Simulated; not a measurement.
Input file:

```yaml
crystal:
  periodic: [false, false, false]
  atoms:
    - { symbol: B, position_ang: [0.0, 0.0, 0.0] }
    - { symbol: Cl, position_ang: [0.0, 0.0, 2.21] }
    - { symbol: F, position_ang: [1.1431, 0.0, -0.66] }
    - { symbol: Cl, position_ang: [-1.6108, 0.0, -0.93] }
    - { symbol: H, position_ang: [-0.1908, -1.4011, 0.4698] }
    - { symbol: H, position_ang: [-0.1699, -1.2477, 1.3665] }
basis:
  gaussian: { orbitals: def2-SVP }
hamiltonian:
  xc: pbe
  dispersion: d4
relax:
  f_tol: 0.15
  max_steps: 25
  restrain:
    - { distance: [0, 4], at: 1.19, k: 30.0 }
    - { distance: [5, 1], at: 1.37, k: 30.0 }
    - { distance: [0, 1], at: 3.06, k: 30.0 }
    - { distance: [5, 4], at: 1.86, k: 30.0 }
```

Launched with:

```bash
$ dft run input.yaml --threads 1 --pin off --max-ram 2048MiB --backend cpu --events-out ev --progress --plain --runs-dir out
```

Hardware: 1 thread of Intel(R) Xeon(R) Platinum 8488C (Sapphire Rapids), on a shared host.

Task: Roughly how long does this run take, and how much memory?

Result: 19 s, with a peak of 0.16 GiB, for 9 ionic steps.
